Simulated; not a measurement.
The numbers below are computed, except where a source is named.
Sg II, configuration [Rn] 5f14 6d3 7s2 (the NIST ground configuration). Level of theory: scalar-relativistic Kohn-Sham, r2SCAN, spin-polarised, spherical densities, finite nucleus; open shells are filled with parallel spins first (spin-orbit coupling, left out, can overturn this in heavy ions); meta-GGA in the generalised Kohn-Sham scheme; Fermi nuclear charge, rms radius 5.97 fm (estimated from 0.836 A^(1/3) + 0.57 fm) (a radial shooting solver on a logarithmic mesh with Libxc functionals).

Radial electron density D(r) = 4 pi r^2 rho(r):

| r (bohr) | D(r) (e/bohr) | spin D(r) |
|---|---|---|
| 0.0008829 | 42.51 | 0.0000832 |
| 0.001216 | 59.69 | 0.000112 |
| 0.001661 | 80.75 | 0.000140 |
| 0.002269 | 105.2 | 0.000158 |
| 0.0031 | 130.5 | 0.000142 |
| 0.004235 | 151.6 | 0.0000436 |
| 0.005833 | 162.1 | -0.000225 |
| 0.007968 | 157.4 | -0.000756 |
| 0.01089 | 143.6 | -0.00158 |
| 0.01487 | 139.5 | -0.00231 |
| 0.02032 | 164.6 | -0.00117 |
| 0.02798 | 207.1 | 0.00696 |
| 0.03822 | 214.1 | 0.0292 |
| 0.05222 | 179.8 | 0.0648 |
| 0.07134 | 182.8 | 0.0806 |
| 0.09825 | 215.7 | 0.0272 |
| 0.1342 | 169.9 | -0.0196 |
| 0.1834 | 146.2 | 0.0775 |
| 0.2505 | 161.6 | 0.0996 |
| 0.3422 | 92.66 | -0.00118 |
| 0.4713 | 62.34 | 0.237 |
| 0.6439 | 58.20 | 0.117 |
| 0.8796 | 34.23 | -0.0523 |
| 1.202 | 18.03 | 0.951 |
| 1.642 | 8.017 | 1.85 |
| 2.261 | 3.250 | 1.41 |
| 3.089 | 1.354 | 0.523 |
| 4.22 | 0.3366 | 0.0770 |
| 5.765 | 0.03250 | 0.00234 |
| 7.875 | 0.0009054 | -0.0000597 |

D(r) has 5 maxima, at r = 0.00617, 0.0342, 0.0982, 0.233, 0.540 bohr, and minima at 0.0136, 0.0603, 0.168, 0.453 bohr, inside which lie 1.80, 10.60, 30.23, 62.82 electrons.

The calculation behind this took 0.32 s of wall time on one thread (processor not recorded).
